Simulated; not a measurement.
Reaction R1 + R2 → P1, each structure at its B3LYP-D3(BJ)/def2-TZVP stationary point, reached from a drawn start (curvature not checked).
R1: H2O (SMILES O), charge 0, multiplicity 1.
P1, GeH8O2Sn (SMILES O.[GeH3][O][SnH3]) (charge 0, multiplicity 1):
```xyz
12

O     -0.38684    -0.00950    -0.04084
Ge    -1.80079     0.16988     1.03259
H     -1.49215    -0.47077     2.40144
H     -2.95716    -0.55718     0.32868
H     -2.11337     1.66917     1.21338
Sn     1.48444     0.63226     0.25305
H      1.33726     1.73739     1.56192
H      1.94065     1.42540    -1.18264
H      2.43078    -0.71715     0.67444
O      0.81814    -1.51642    -1.96750
H      0.08996    -1.17288    -1.41788
H      0.64907    -1.19019    -2.85665
```
R2: GeH6OSn (SMILES [GeH3][O][SnH3]), charge 0, multiplicity 1.

P less R. No zero-point or thermal terms; no spin–orbit coupling. One arrangement of each flexible species, with no search for the lowest. No counterpoise correction.

Frozen-core correlation throughout. In cc and def2 sets filled d and f shells under p-block atoms count as core.

Run with an electronic-structure code (Gaussian orbitals). Each number belongs to the level named beside it. Elements past Kr take the def2 small-core potentials, without spin–orbit coupling.

What is the computed reaction energy (MP2/def2-QZVPPD)?

-29 kJ/mol

Predict the reaction energy from CCSD(T)/def2-TZVPPD.

-30 kJ/mol

Give the reaction energy at the level HF/def2-SVPD.

-18 kJ/mol

The program is a first-principles code.
